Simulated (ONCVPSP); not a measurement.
LDA (Perdew-Wang 92) ONCV dataset for holmium (Ho), fully relativistic all-electron reference.

| Property | Result |
| --- | --- |
| Element | Ho (Z = 67) |
| Generator | ONCVPSP 4.0.1 |
| Type | optimised norm-conserving Vanderbilt (ONCV) |
| Functional | LDA (Perdew-Wang 92) |
| Relativity | fully relativistic |
| Frozen core | [Kr] 4d10 |
| Valence charge | 21 |
| Reference configuration | 4f11 5s2 5p6 6s0.5 (charge +1.5) |
| Partial waves | 5s+6s: rc 1.60 bohr, ncon 4, nbas 7, qcut 8.2 1/bohr, 2 projectors; 5p: rc 2.35 bohr, ncon 4, nbas 7, qcut 7.4 1/bohr, 2 projectors, debl 1.6 Ha; d scattering state at 0.16 Ha: rc 2.45 bohr, ncon 3, nbas 8, qcut 4.6 1/bohr, 2 projectors, debl 0.9 Ha; 4f: rc 0.85 bohr, ncon 4, nbas 8, qcut 21.2 1/bohr, 2 projectors, debl 1.4 Ha |
| Local potential | polynomial inside 0.75 bohr (lpopt 4, dvloc0 0 Ha) |
| Core correction | Teter function fitted to the true core (icmod 2), fcfact 0.65 |

Open shells are filled in proportion to 2j + 1.

All-electron outer shells of the reference configuration (LDA (PZ), scalar-relativistic, ld1.x):

```json
{"shell": "5s", "level (eV)": "-60.94", "outermost node (bohr)": "0.62", "outermost maximum (bohr)": "1.13"}
{"shell": "5p", "level (eV)": "-36.37", "outermost node (bohr)": "0.66", "outermost maximum (bohr)": "1.29"}
{"shell": "4f", "level (eV)": "-13.66", "outermost node (bohr)": "–", "outermost maximum (bohr)": "0.53"}
{"shell": "6s", "level (eV)": "-12.04", "outermost node (bohr)": "1.53", "outermost maximum (bohr)": "3.07"}
```

Problem. Is a potential produced?

Solution. No. ONCVPSP 4.0.1 stopped with "ERROR pspot: first pseudo wave function has node, program will stop": the optimised pseudo-wave of the first projector has a node, so the radial equation cannot be inverted for a potential. It happened in the s channel.

The ONCVPSP run behind this lasted 0.3 s of wall time on one thread (processor not recorded).
